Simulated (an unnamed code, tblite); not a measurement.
Removing and adding an electron: cis-HfBr2(OAc)2 (C4H6Br2HfO4). Charge 0, multiplicity 1. Geometry: PBE-D4/def2-SVP. The unnamed code, gas phase; energy differences of separate SCF runs; the oxidised species was run as a doublet alone; the reduced species was run as a doublet alone.

```xyz
17

Hf    0.611    1.402   -0.483
Br    1.617    3.242    0.911
Br    0.781    2.247   -2.850
O    -0.421    0.474    1.313
C    -1.534    0.905    0.870
C    -2.833    0.651    1.563
O    -1.511    1.579   -0.242
H    -2.667    0.194    2.555
H    -3.443   -0.028    0.932
H    -3.396    1.601    1.654
O     2.178   -0.046   -0.288
C     1.478   -1.013   -0.803
C     2.082   -2.371   -0.963
O     0.289   -0.742   -1.165
H     2.514   -2.699    0.004
H     2.923   -2.303   -1.684
H     1.332   -3.094   -1.325
```

In the def2 sets Hf takes a core potential; there is no spin–orbit coupling. The xTB rows come from tblite. Correlated methods freeze 26 core orbitals; core or outer-core shells of Hf, Br are correlated, in sets that lack core-valence functions. Single mean-field runs in def2-TZVP are fitted with def2-universal-jkfit.

Problem. Estimate orbital energies and vertical ionisation energies and electron affinities at: GFN1-xTB; GFN2-xTB; PBE-D4/def2-TZVP; PBE0-D4/def2-TZVP; PBE-QIDH/def2-TZVP.

Solution. 
```tsv
level	−HOMO (eV)	vertical IE (eV)	−LUMO (eV)	vertical EA (eV)	HOMO–LUMO gap (eV)	IE − EA (eV)	remarks
GFN1-xTB	11.01	14.36	8.67	5.75	2.35	8.62	–
GFN2-xTB	11.59	14.20	8.33	6.08	3.26	8.12	–
PBE-D4/def2-TZVP	6.88	9.39	2.82	0.58	4.06	8.81	HOMO above zero (-1 doublet)
PBE0-D4/def2-TZVP	8.11	9.93	1.93	0.48	6.19	9.44	HOMO above zero (-1 doublet)
PBE-QIDH/def2-TZVP	–	10.37	–	0.26	–	10.11	test for broken spin undecided (singlet)
```

   A HOMO above zero means that the electron is unbound at that level or that self-interaction error raises the level; the energy of removing that electron tells which. Raw xTB energy differences between charge states are shifted by several eV; the methods need an empirical correction for them. Sets without diffuse functions give affinities that are too small.

Time and hardware: inputs of 17 atoms, on AMD EPYC 7R13. PBE-D4/def2-TZVP single point in the unnamed code (3 runs), 4.7 to 6.5 s each on one NVIDIA H100 GPU, with 2 threads; PBE0-D4/def2-TZVP single point in the unnamed code (3 runs), 6 to 8.5 s each on one NVIDIA H100 GPU, with 2 threads. The times give a sense of scale, and aren't a controlled comparison. The hosts and some GPUs were shared, so the times are rough. The unnamed code was a development build.
